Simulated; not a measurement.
Reactions of F₃Ge₂H₃, SMILES `[F][Ge]([F])([F])[GeH3]`.

Program: an electronic-structure code. Geometries: PBE0-D4/def2-TZVP. ΔE: electronic, gas phase. CBS: MP2 limit from def2 TZ/QZ plus the TZ coupled-cluster correction, frozen cores. This one scheme is used for every species. DFT in def2-TZVPP. Open shells (•) are unrestricted, without spin–orbit coupling. For Ge, Se outer-core shells are correlated without core-valence functions, which leaves a few kJ/mol of doubt a bond. Scalar relativity is left out up to krypton. Each species was taken in one conformer, which may not be the lowest.

```json
{"reaction": "`[F][Ge]([F])([F])[GeH3]` + CH₃OH → `C[O][Ge]([F])([F])[F]` + GeH₄", "PBE0-D4 (kJ/mol)": "15", "LDA (SPW92) (kJ/mol)": "18", "CCSD(T)/CBS(def2) (kJ/mol)": "4"}
{"reaction": "`[F][Ge]([F])([F])[GeH3]` + H₂Se → `[F][Ge]([F])([F])[SeH]` + GeH₄", "PBE0-D4 (kJ/mol)": "-14", "LDA (SPW92) (kJ/mol)": "-10", "CCSD(T)/CBS(def2) (kJ/mol)": "-15"}
{"reaction": "`[F][Ge]([F])([F])[GeH3]` + H₂ → `[F][GeH]([F])[F]` + GeH₄", "PBE0-D4 (kJ/mol)": "22", "LDA (SPW92) (kJ/mol)": "23", "CCSD(T)/CBS(def2) (kJ/mol)": "20"}
{"reaction": "`[F][Ge]([F])([F])[GeH3]` → `[F][Ge][F]` + `[F][GeH3]`", "PBE0-D4 (kJ/mol)": "96", "LDA (SPW92) (kJ/mol)": "110", "CCSD(T)/CBS(def2) (kJ/mol)": "85"}
{"reaction": "`[F][Ge]([F])([F])[GeH3]` + `[SiH3][GeH3]` → `[GeH3][SiH2][GeH3]` + `[F][GeH]([F])[F]`", "PBE0-D4 (kJ/mol)": "15", "LDA (SPW92) (kJ/mol)": "17", "CCSD(T)/CBS(def2) (kJ/mol)": "15"}
{"reaction": "`[F][Ge]([F])([F])[GeH3]` → `[F][Ge]([F])[F]`• + `[GeH3]`•", "PBE0-D4 (kJ/mol)": "313", "LDA (SPW92) (kJ/mol)": "348", "CCSD(T)/CBS(def2) (kJ/mol)": "340"}
{"reaction": "`[F][Ge]([F])([F])[GeH3]` + H–F → `[F][Ge]([F])([F])[F]` + GeH₄", "PBE0-D4 (kJ/mol)": "3", "LDA (SPW92) (kJ/mol)": "8", "CCSD(T)/CBS(def2) (kJ/mol)": "-1"}
```

Largest T1 diagnostic: 0.015, for `[F][Ge][F]`.

Wall-clock times of runs on species here (2 to 11 atoms): PBE0-D4/def2-TZVPP single point (16 runs), 0.05 to 24 s each; PBE0-D4/def2-TZVP vibrational analysis (15 runs), 0.15 s to 2.2 min each. They ran on 2 to 4 threads of various AMD EPYC, Arm Neoverse and Intel Xeon processors (where recorded). Some hosts were shared with other jobs. The program was a development build.
